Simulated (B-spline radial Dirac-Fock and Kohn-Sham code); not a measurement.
The computed values come from a radial atomic solver: independent-particle rates on relativistic LDA orbitals of the hole state (multipoles up to L = 3, Coulomb Auger matrix elements, transition energies from Dirac-Fock). Free neutral atoms.

Q: Order these holes by fluorescence yield, smallest first.
A. Bi K (1s)
B. Ho L3 (2p3/2)
C. Lv L3 (2p3/2)
D. Ba L2 (2p1/2)
E. Al L2 (2p1/2)

A: E (0.000483), D (0.103), B (0.193), C (0.625), A (0.971).

Q: Order these holes by fluorescence yield, smallest first.
A. Nb L2 (2p1/2)
B. Hf K (1s)
C. Lr L3 (2p3/2)
D. Zn L2 (2p1/2)
E. As L3 (2p3/2)

A: D (0.0111), E (0.0155), A (0.0330), C (0.536), B (0.956).

Q: Order these holes by natural width, smallest first.
A. Ge M4 (3d3/2)
B. Es L2 (2p1/2)
C. K L2 (2p1/2)
D. Ir M5 (3d5/2)
E. Pr L3 (2p3/2)

A: A (0.0250 eV), C (0.187 eV), D (2.16 eV), E (3.28 eV), B (12.0 eV).

Q: Order these holes by natural width, smallest first.
A. Cr L2 (2p1/2)
B. Cs L2 (2p1/2)
C. V K (1s)
D. Ta M4 (3d3/2)
E. Ra L3 (2p3/2)

A: A (0.327 eV), C (0.948 eV), D (2.10 eV), B (3.18 eV), E (7.26 eV).
